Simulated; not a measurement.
Fractional charge and spin in the 7s shell of dubnium: the spin-up occupation runs from 0 to 1 and the spin-down occupation from 0 to 1; the fullest corner is Db+, [Rn] 5f14 6d(up 1, down 1) 7s(up 1, down 1). Method: scalar-relativistic Kohn-Sham, LDA (Slater exchange, Perdew-Wang correlation), spin-polarised, spherical densities, finite nucleus; Fermi nuclear charge, rms radius of each element as measured or else 0.836 A^(1/3) + 0.57 fm; computed with a radial shooting solver on a logarithmic mesh with Libxc functionals. Energy (eV) minus the two flat planes that join the four corners (they meet along the diagonal where the two added fractions sum to one electron); zero is where a piecewise linear energy would lie.

down \ up,0,0.25,0.5,0.75,1
0,0.000,-0.701,-0.935,-0.701,0.000
0.25,-0.701,-0.883,-0.604,0.138,-0.656
0.5,-0.935,-0.604,0.183,-0.570,-0.873
0.75,-0.701,0.138,-0.570,-0.832,-0.652
1,0.000,-0.656,-0.873,-0.652,0.000

Corners above the fullest one (they belong to Db2+ and the next ion): (up 1, down 0) 17.095 eV, (up 0, down 1) 17.095 eV, (up 0, down 0) 42.167 eV. With half an added electron in each spin the energy lies 0.183 eV from the planes, and with half an added electron in spin up alone -0.935 eV. The planes are only a guide here: the flat-plane condition holds for ground states with one frontier orbital, while this shell lies below other occupied shells, so the corners above the fullest one are inner-hole states and not the ground states of those ions.

Timing: 15 timed runs behind this took 0.38 to 0.41 s of wall time each (median 0.4 s), on one thread (processor not recorded).
